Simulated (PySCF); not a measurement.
In(H)(F)2(AsH3) (AsF2H4In), SMILES [AsH3].[F][InH][F] (of its parts, which are bonded in the computed structure), neutral, multiplicity 1.

Geometry: B3LYP-D3(BJ)/def2-SVP. The structure was generated by enumeration; whether it is a known compound was not checked. The def2 effective core potentials stand for the cores of In; spin–orbit coupling is left out.

Level of theory: PBE/def2-TZVP run with PySCF.

The total energy is -2627.70971 hartree and the highest occupied level is -7.36 eV. The lowest empty level is -2.13 eV and the orbital gap is 5.24 eV. The dipole moment is 4.23 D. The quadrupole, principal values (traceless, Buckingham form, about the centre of nuclear charge) is -10.26, -2.74, 13.00 D·Å and the mean static polarisability is 69.9 bohr³ (10.36 Å³). The polarisability, principal values is 60.2, 63.1, 86.5 bohr³.
